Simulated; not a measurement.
The numbers below are computed, except where a source is named.
Numerical settings for neutral einsteinium, [Rn] 5f11 7s2. Code: a radial shooting solver on a logarithmic mesh with Libxc functionals. Model: Dirac Kohn-Sham, PBE, spin-unpolarised, spherical densities, point nucleus; open shells fill j = l - 1/2 first. The defaults (mesh step 0.008 in ln r, mesh end at 40 bohr or more with all orbitals vanishing there, Anderson mixing 0.5 over 9 steps, residual threshold near 1e-9 with the energy settled to 1e-9 hartree or 1e-11 of itself, here a cap of 63 iterations) give E = -34007.136 hartree and 5f7/2 at -3.475 eV in 16 iterations. Run on one thread of a shared host, so times are rough (Intel(R) Xeon(R) Platinum 8488C): 0.24 s of CPU time, 0.24 s wall, 16 iterations on 2728 mesh points. Changes against that run (0 stands for a change within the tolerance of the run):

| setting | iterations | converged | E (mhartree) | e(5f7/2) (meV) | CPU (s) |
|---|---|---|---|---|---|
| mesh step in ln r 0.05 | 16 | yes | +0.571 | -0.0932 | 0.05 |
| mesh step in ln r 0.003 | 16 | yes | 0 | 0 | 0.6 |
| mesh step in ln r 0.12 | 4 | no | diverged | - | 0.01 |
| mesh end (bohr) 1 | 14 | level above zero | +4.97e+05 | +5.46e+05 | 0.17 |
| mesh end (bohr) 12 | 16 | yes | +0.226 | +21.5 | 0.22 |
| residual threshold 1e-16 | 63 | no | 0 | 0 | 0.52 |
| residual threshold 1e-05 | 11 | yes | 0 | -0.199 | 0.19 |
| mixing 0.01 | 63 | no | +1.12e+05 | +3.28e+03 | 1.5 |
| linear mixing, mixing 1 | 63 | no | +6.92e+05 | -1.83e+06 | 4.1 |
| linear mixing, mixing 0.05 | 63 | no | +1.69 | -109 | 0.85 |
| mixing history 20 | 20 | yes | 0 | 0 | 0.28 |
| iteration cap 3 | 3 | no | +148 | -2.96e+03 | 0.07 |

Settled on a wrong energy, with an occupied level pushed above zero by the early mesh end: mesh end (bohr) 1 (+497 hartree). Apart from these: no run marked as converged misses the energy by more than 1 mhartree. A mesh that ends early acts as a hard wall.
